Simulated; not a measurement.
Species: Fr63+. Configuration: [Ar] 3d6. All-electron calculation, scalar-relativistic Kohn-Sham, BLYP, spin-polarised, spherical densities, finite nucleus; open shells are filled with parallel spins first (spin-orbit coupling, left out, can overturn this in heavy ions); Fermi nuclear charge, rms radius 5.6951 fm. Program: a radial shooting solver on a logarithmic mesh with Libxc functionals.

Unscreened Slater integrals over Kohn-Sham orbitals (hartree). They are taken over the spin-up orbitals. Empty in this configuration: 4s.

F0(3d,3d): 6.4757
F2(3d,3d): 3.3430
F4(3d,3d): 2.1616
F0(3d,3p): 6.0264
F2(3d,3p): 2.8926
G1(3d,3p): 3.0911
G3(3d,3p): 2.0690
F0(3d,3s): 6.0511
G2(3d,3s): 2.4805
F0(3d,4s): 3.7305
G2(3d,4s): 0.36654
F0(3p,3p): 5.7711
F2(3p,3p): 2.8778
F0(3p,3s): 5.7806
G1(3p,3s): 3.7685
F0(3p,4s): 3.6581
G1(3p,4s): 0.38526
F0(3s,3s): 5.8031
F0(3s,4s): 3.6619
G0(3s,4s): 0.29630
F0(4s,4s): 2.9867

Derived for the open shells (J is the average intra-shell exchange parameter used in DFT+U). 3d: Racah B = F2/49 - 5 F4/441 = 0.04372 hartree, C = 35 F4/441 = 0.1716 hartree, C/B = 3.92, F4/F2 = 0.647, J = (F2 + F4)/14 = 0.3932 hartree.

Time and hardware: the run behind this took 0.15 s on one thread (processor not recorded).
